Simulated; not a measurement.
The fermium ion Fm81+, configuration [Ar] 3d1. All-electron calculation, Dirac Kohn-Sham, exchange-only PBE, spin-unpolarised, spherical densities, finite nucleus; open shells fill j = l - 1/2 first; Fermi nuclear charge, rms radius 5.89 fm (estimated from 0.836 A^(1/3) + 0.57 fm). Program: a radial shooting solver on a logarithmic mesh with Libxc functionals.

Radial electron density D(r) = 4 pi r^2 rho(r):

```
   r/bohr * D(r) (the largest magnitude, 181, reaches the edge; | marks zero)
 0.001063 |           *
 0.001179 |            *
 0.001319 |              *
 0.001463 |                *
 0.001637 |                  *
 0.001816 |                    *
 0.002015 |                       *
 0.002254 |                         *
 0.002501 |                            *
 0.002797 |                               *
 0.003104 |                                 *
 0.003444 |                                    *
 0.003852 |                                       *
 0.004274 |                                         *
 0.004781 |                                            *
 0.005305 |                                             *
 0.005886 |                                               *
 0.006584 |                                                *
 0.007306 |                                                *
 0.008171 |                                                *
 0.009067 |                                               *
  0.01014 |                                              *
  0.01125 |                                             *
  0.01249 |                                           *
  0.01397 |                                          *
   0.0155 |                                         *
  0.01733 |                                         *
  0.01923 |                                          *
  0.02134 |                                            *
  0.02387 |                                               *
  0.02649 |                                                  *
  0.02963 |                                                    *
  0.03287 |                                                      *
  0.03677 |                                                      *
   0.0408 |                                                    *
  0.04527 |                                                *
  0.05063 |                                          *
  0.05618 |                                   *
  0.06284 |                             *
  0.06973 |                         *
  0.07737 |                        *
  0.08654 |                        *
  0.09603 |                         *
   0.1074 |                          *
   0.1192 |                          *
   0.1322 |                       *
   0.1479 |                   *
   0.1641 |             *
   0.1836 |        *
   0.2037 |    *
   0.2278 | *
   0.2528 |*
   0.2805 *
   0.3138 *
   0.3482 *
   0.3894 *
   0.4321 *
```

D(r) has 3 maxima, at r = 0.00742, 0.0348, 0.110 bohr, and minima at 0.0164, 0.0799 bohr, inside which lie 2.16, 10.70 electrons.

Time and hardware: the calculation behind this took 0.06 s of wall time on one thread (processor not recorded).
